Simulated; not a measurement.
Consider the cleavage of the Si–Ge bond: `[CH3][Ge]([F])([SiH3])[Cl]` + ethanol → `CCO[SiH3]` + `[CH3][GeH]([F])[Cl]`.

Gas-phase electronic energies from the program, PBE0-D4/def2-TZVP geometries. CCSD(T)/CBS is the MP2 limit (def2-TZVPP, def2-QZVPP) plus CCSD(T) − MP2 in def2-TZVPP, frozen cores. For Ge outer-core shells are correlated without core-valence functions, which leaves a few kJ/mol of doubt a bond. Scalar relativity is left out up to krypton. One conformer a species, not always the lowest.

```csv
level,ΔE (eV)
HF/def2-TZVPP,-0.98
HF/CBS(def2),-1.01
```

Problem. What does CCSD(T)/CBS give? (Estimate.)

Solution. The program gave: -0.73 eV. The listed levels differ from it by -0.25, -0.28 eV.

Problem. What do rigid-rotor, harmonic-oscillator terms from PBE0-D4/def2-TZVP frequencies (298.15 K, 1 bar) make of the CCSD(T)/CBS value? (Best estimate.)

Solution. Computed: ΔZPE = -0.04 eV, ΔH = -0.79 eV, ΔS = -3 J/(mol·K), ΔG = -0.78 eV. Modes under 50 cm⁻¹ make the entropy rough.

Largest T1 diagnostic among the species: 0.011.

From BLYP to BHLYP (50 % exact exchange), in def2-TZVPP and without D4, ΔE moves by −0.17 eV. In def2-TZVPP, CCSD(T) changes the Hartree–Fock value by +0.24 eV (the triples alone add +0.03 eV) and MP2 changes it by +0.18 eV. Leaving LDA and LC-ωPBE aside and taking each functional with its dispersion term where it has one, the values, not all of them listed here, spread over 0.29 eV, from BHLYP-D4 to PBE-D4. LDA lies −0.05 eV from PBE without D4.

CCSD(T)/CBS has its own doubt, a few kJ/mol and more with outer-core shells, so smaller differences from it don't rank the levels.

Wall-clock times of runs on species here (8 to 12 atoms): LC-wPBE/def2-TZVPP single point (2 runs), 2.1 to 2.3 s each on 2 to 4 threads, plus one NVIDIA H100 GPU for one of the runs; PBE0-D4/def2-TZVP vibrational analysis (4 runs), 53 s to 2 min each on 2 to 4 threads, plus one NVIDIA H100 GPU for one of the runs. They ran on AMD EPYC 7R13 or Arm Neoverse V1 (where recorded). Some hosts and some GPUs were shared, and the program was a development build.
